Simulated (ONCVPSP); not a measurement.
# Cutoff test, Hg (Z = 80), ONCV

ONCVPSP 4.0.1 input, shortened (lines: element, Z, core and valence counts, functional; n l f; lmax; l rc ep ncon nbas qcut; lloc lpopt rc5 dvloc0; l nproj debl; icmod fcfact rcfact), PBE, scalar-relativistic:

```
  Hg 80.00   11    3        4      upf
    1    0    2.00
    2    0    2.00
    2    1    6.00
    3    0    2.00
    3    1    6.00
    3    2   10.00
    4    0    2.00
    4    1    6.00
    4    2   10.00
    4    3   14.00
    5    0    2.00
    5    1    6.00
    5    2   10.00
    6    0    2.00
    2
    0    2.40    0.00    4    8    3.20
    1    1.00    0.00    4    8    8.00
    2    1.75    0.00    3    8    7.50
    4    3    0.95    6.00
    0    2    4.00
    1    2    1.80
    2    2    3.00
    1    0.35    0.00
```

In the p channel the program set the typed energies aside and used -2.444, 0.250 Ha.

Q: For each optimised wave give the share of its norm inside rc, the residual kinetic energy above qcut (Ha) and the cutoffs (Ha) for errors of 10, 1, 0.1 and 0.01 mHa per electron.

A:

```tsv
wave	norm inside rc	residual KE	10 mHa	1 mHa	0.1 mHa	0.01 mHa
6s	0.440	5.9e-04	3.2	4.9	16.9	29.5
s projector 2	0.138	1.8e-01	14.7	37.0	42.7	54.4
5p	0.492	1.1e-02	32.6	148.1	198.5	228.5
p projector 2	0.048	2.2e-03	22.8	45.3	231.9	277.4
5d	0.722	3.8e-06	16.6	20.8	24.1	27.0
d projector 2	0.108	8.5e-06	17.0	21.5	25.0	27.9
```

The occupied waves need 148 Ha and 199 Ha for 1 and 0.1 mHa. Note: ghosts flagged at negative energy: s at -71.7 eV; no localised positive-energy state flagged. A true bound ghost makes a file unfit for plane-wave use.

Timing: the ONCVPSP run behind this took 5 s of wall time on one thread (processor not recorded).
